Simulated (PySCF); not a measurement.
Two species compared at the same levels of theory.

First species: C5H7O (charge +1).
SMILES: `c1[c+](c1)COC`

Second species: CH10OSi3.
SMILES: `C[SiH2]O[SiH2][SiH3]`

Levels: PBE0/def2-SVPD for HOMO energy, LUMO energy, HOMO–LUMO gap, static isotropic polarisability and electronic spatial extent ⟨r²⟩ about the centre of nuclear charge; TDDFT PBE0/def2-SVPD for lowest singlet excitation; TDA PBE0/def2-SVPD for lowest triplet excitation (Tamm–Dancoff); GFN2-xTB for rotational constant A and rotational constant C. Geometries: GFN2-xTB. Each species is one conformer at its optimised geometry, gas phase, non-relativistic unless stated; the electronic structure was computed with PySCF and density fitting.

The conformers computed, where there is a choice (atom-mapped SMILES and torsion angles):
- `[CH3:1][O:2][CH2:3][c+:4]1[cH:5][cH:6]1`: C1–O2–C3–C4 -177°, O2–C3–C4–C5 0°

Task: Which has the higher rotational constant C?

Result: The first: 1.662 GHz against 0.885 GHz, a difference of 0.777 GHz.

Task: Which has the higher static isotropic polarisability?

Result: The second: 97.7 au against 54.7 au, a difference of 43.0 au.

Task: Which has the higher HOMO–LUMO gap?

Result: The second: 7.49 eV against 5.04 eV, a difference of 2.45 eV.

Task: Which of the two has the higher ⟨r²⟩, and by how much?

Result: The second: 1373 bohr² against 695 bohr², a difference of 678 bohr².

Task: Which has the higher S1 energy?

Result: The second: 6.20 eV against 3.98 eV, a difference of 2.22 eV.

Task: Which has the higher T1 energy?

Result: The second: 5.58 eV against 3.77 eV, a difference of 1.81 eV.

Task: Which of the two has the higher LUMO energy, and by how much?

Result: The second: -0.44 eV against -7.14 eV, a difference of 6.70 eV.

Task: Which of the two has the higher HOMO energy, and by how much?

Result: The second: -7.93 eV against -12.18 eV, a difference of 4.25 eV.

On the first: The principal polarisabilities are 39.4, 51.8 and 72.9 au; their mean is the isotropic value. The polarisability is 8.11 Å³ as a volume (1 au = 0.148185 Å³), or 1.24 au for each of the 44 electrons.

On the second: The vertical singlet–triplet gap S1 − T1 is 0.62 eV (TDDFT singlet less Tamm–Dancoff triplet; S1: HOMO→LUMO, weight 0.97; T1: HOMO→LUMO, weight 0.90). The principal polarisabilities are 86.8, 92.5 and 113.9 au; their mean is the isotropic value.

Time and hardware: of two timed runs behind this (TDDFT PBE0/def2-SVPD; inputs of 13 to 15 atoms), the shorter took 19 s of wall time and the longer 26 s, on one thread of AMD EPYC 7R43 or Arm Neoverse V2. The hosts were shared with other jobs, which can slow a run.
